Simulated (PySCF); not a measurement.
**Np²⁺ (neptunium, charge +2) across methods**

[Rn] 5f5, one real determinant. Calculation: PySCF 2.14, in cc-pVDZ-X2C (9s8p6d4f1g, 100 functions); the spin-free X2C one-electron Hamiltonian (Gaussian nucleus).

```tsv
method	E (hartree)	mean ε 6p α (eV)	mean ε 6p β (eV)	mean ε 5f α (eV)	Σ⟨r²⟩ (bohr²)	⟨S²⟩
PBE	-28771.36	-35.840	-33.714	-15.190	57.44	8.752
PBE0	-28770.66	-37.617	-35.243	-16.824	57.16	8.752
r2SCAN	-28770.64	-36.395	-34.151	-15.281	57.20	8.753
UHF	-28762.83651	-41.991	-38.476	-20.970	56.95	8.757
```

Question: Estimate the same row for LDA.

Answer: E (hartree) = -28754.70; mean ε 6p α (eV) = -36.035; mean ε 6p β (eV) = -34.069; mean ε 5f α (eV) = -15.269; Σ⟨r²⟩ (bohr²) = 57.44; ⟨S²⟩ = 8.751.

⟨L²⟩ = 24.01 against 30 for a pure H term, so this real determinant mixes terms. Spin-orbit coupling, absent here, splits the open shell strongly.
